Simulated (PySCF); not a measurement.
Vertical excitations of a molecule C₃H₇BO₂ from TDA-PBE/def2-SVPD in PySCF, as energy in eV (oscillator strength): 5.25 (0.004), 5.62 (0.001), 6.23 (0.005), 6.46 (0.007), 6.52 (0.002), 6.78 (0.021), 6.95 (0.011), 7.05 (0.059), 7.29 (0.012), 7.33 (0.026). Lowest triplet (TDA): 4.95 eV. Coordinates come from a B3LYP-D3(BJ)/def2-SVP optimisation. One conformer was computed; it need not be the lowest.

### Question
Identify the compound among the candidates.
(A) CB1OC[C@H]1O
(B) OB1CCCO1
(C) CB(O)C(C)=O
(D) CB1OCCO1

### Answer
A, CB1OC[C@H]1O
